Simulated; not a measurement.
Start from `C=C(C)[SiH2]F` and change one atom or group to get `C=C(C)S[SiH3]`.

PBE0-D4/def2-TZVP geometries, multiplicity 1. Each molecule was computed in one conformer, which needn't be the lowest.

```json
{"property": "HOMO–LUMO gap (ωB97M-V/def2-TZVPP) / eV", "`C=C(C)[SiH2]F`": "11.72"}
{"property": "HOMO energy (PBE0/def2-TZVPP) / eV", "`C=C(C)[SiH2]F`": "-7.76"}
{"property": "LUMO energy (PBE/def2-TZVPP) / eV", "`C=C(C)[SiH2]F`": "-1.37"}
{"property": "HOMO energy (PBE/def2-TZVPP) / eV", "`C=C(C)[SiH2]F`": "-6.65"}
{"property": "HOMO–LUMO gap (PBE0/def2-TZVPP) / eV", "`C=C(C)[SiH2]F`": "7.39"}
{"property": "size of the dipole moment (B3LYP/def2-TZVPP) / D", "`C=C(C)[SiH2]F`": "1.81"}
```

Problem. Give the same properties after the change, and the shifts. (Estimate.)

Solution. Computed: 
```json
{"property": "HOMO–LUMO gap (ωB97M-V/def2-TZVPP) / eV", "`C=C(C)S[SiH3]`": "10.83", "shift": "-0.89"}
{"property": "HOMO energy (PBE0/def2-TZVPP) / eV", "`C=C(C)S[SiH3]`": "-7.04", "shift": "0.72"}
{"property": "LUMO energy (PBE/def2-TZVPP) / eV", "`C=C(C)S[SiH3]`": "-1.38", "shift": "-0.01"}
{"property": "HOMO energy (PBE/def2-TZVPP) / eV", "`C=C(C)S[SiH3]`": "-5.85", "shift": "0.80"}
{"property": "HOMO–LUMO gap (PBE0/def2-TZVPP) / eV", "`C=C(C)S[SiH3]`": "6.64", "shift": "-0.75"}
{"property": "size of the dipole moment (B3LYP/def2-TZVPP) / D", "`C=C(C)S[SiH3]`": "1.36", "shift": "-0.45"}
```

Dipoles are sizes alone; their direction can turn.

B3LYP here is the variant with VWN-RPA as its local correlation; programs differ in this.

Positive LUMOs are unbound, so they and the gaps depend on the basis.

Wall-clock times of runs on species here (12 to 13 atoms): PBE0-D4/def2-TZVPP single point (2 runs), 2.2 to 4.5 s each; wB97M-V/def2-TZVPP single point (2 runs), 9 to 17 s each; PBE0-D4/def2-TZVP relaxation (2 runs), 22 s to 1.7 min each. They ran on 4 threads of Arm Neoverse V1 or Arm Neoverse V2. The hosts were shared, so the times are rough. The program was a development build.
